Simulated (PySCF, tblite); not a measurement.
Isomers of C4H12N2OSi, one GFN2-xTB conformer each. Single-point energies are computed at PBE0/pcSseg-1 (PySCF, gas phase, no added dispersion term), electronic only.

Question: Rank them by PBE0/pcSseg-1 energy, lowest first (kJ/mol).
A. `[NH2:1][SiH:2]([NH2:3])[O:4][CH:5]1[CH2:6][CH2:7][CH2:8]1` with H–N1–Si2–N3 -168° and 56°, N1–Si2–N3–H -55° and 170°, N1–Si2–O4–C5 -51°, Si2–O4–C5–C6 88°, O4–C5–C6–C7 130°, C5–C6–C7–C8 -13°, C6–C7–C8–C5 13°, O4–C5–C8–C7 -131°
B. `[CH3:1][CH:2]([CH3:3])[Si@H:4]([NH2:5])[C:6]([NH2:7])=[O:8]` with C1–C2–Si4–N5 -178°, C2–Si4–N5–H -176° and 51°, C2–Si4–C6–N7 89°, Si4–C6–N7–H -177° and 1°
C. `[CH3:1]/[CH:2]=[N:3]/[Si@@H:4]([NH2:5])[O:6][CH2:7][CH3:8]` with C2–N3–Si4–N5 -125°, N3–Si4–N5–H -63° and 68°, N3–Si4–O6–C7 -173°, Si4–O6–C7–C8 157°
D. `[NH2:1][C@@H:2]1[CH2:3][CH2:4][N:5]([SiH2:6][OH:7])[CH2:8]1` with H–N1–C2–C3 175° and -66°, C4–N5–Si6–O7 -176°, N5–Si6–O7–H 51°, N1–C2–C3–C4 -113°, C2–C3–C4–N5 -28°, C3–C4–N5–Si6 -101°, C4–N5–C8–C2 -39°
E. `[CH3:1]/[CH:2]=[N:3]\[Si@H:4]([NH2:5])[O:6][CH2:7][CH3:8]` with C2–N3–Si4–N5 -118°, N3–Si4–N5–H -165° and 59°, N3–Si4–O6–C7 51°, Si4–O6–C7–C8 172°

Answer: C (0.0), A (6.1), E (21.1), B (39.8), D (64.1).

As drawn, the lowest has a C=N bond, which the highest lacks; the highest has an O–H bond, which the lowest lacks. Neighbours about 10 kJ/mol apart or less (C/C=N/[Si@@H](N)OCC and N[SiH](N)OC1CCC1) can change places with a better method, another conformer or zero-point energy. C/C=N/[Si@@H](N)OCC and C/C=N\[Si@H](N)OCC are stereoisomers, 21.1 kJ/mol apart in the conformers taken. GFN2-xTB itself gives, in the same order: 53.4, 20.5, 44.9, 197.2, 0.0. GFN2-xTB puts N[C@@H]1CCN([SiH2]O)C1 lowest instead; measured from each level's own lowest isomer, the values differ by up to 157.4 kJ/mol (CC(C)[Si@H](N)C(N)=O: 197.2 against 39.8).

Which frontier levels, dipoles and rotational constants go with these structures?

| SMILES | HOMO (eV, PBE0/pcSseg-1) | LUMO (eV) | dipole (D) | A, B, C (MHz) |
| --- | --- | --- | --- | --- |
| C/C=N/[Si@@H](N)OCC | -6.74 | -0.26 | 1.46 | 2434, 915.4, 721.9 |
| N[SiH](N)OC1CCC1 | -7.26 | 1.14 | 1.46 | 3631, 954.4, 845.6 |
| C/C=N\[Si@H](N)OCC | -6.65 | -0.41 | 2.02 | 2894, 876.7, 756.7 |
| CC(C)[Si@H](N)C(N)=O | -6.64 | 0.05 | 4.28 | 1934, 1336, 1115 |
| N[C@@H]1CCN([SiH2]O)C1 | -6.50 | 0.94 | 1.46 | 3570, 1034, 892.8 |

What happens when harmonic zero-point energies from GFN2-xTB frequencies are added?

| SMILES | ZPE (kJ/mol) | electronic (kJ/mol) | with ZPE (kJ/mol) |
| --- | --- | --- | --- |
| C/C=N/[Si@@H](N)OCC | 422.3 | 0.0 | 0.0 |
| N[SiH](N)OC1CCC1 | 431.0 | 6.1 | 14.7 |
| C/C=N\[Si@H](N)OCC | 423.5 | 21.1 | 22.3 |
| CC(C)[Si@H](N)C(N)=O | 425.4 | 39.8 | 42.8 |
| N[C@@H]1CCN([SiH2]O)C1 | 429.9 | 64.1 | 71.7 |

The zero-point energies span 8.7 kJ/mol. The order is unchanged.

Wall-clock times with 20 atoms in the input: PBE0/pcSseg-1 NMR shielding in PySCF (5 runs), 19 to 32 s each. They ran on one thread of AMD EPYC 9B45 or Arm Neoverse V2. The hosts were shared with other jobs, which can slow a run.
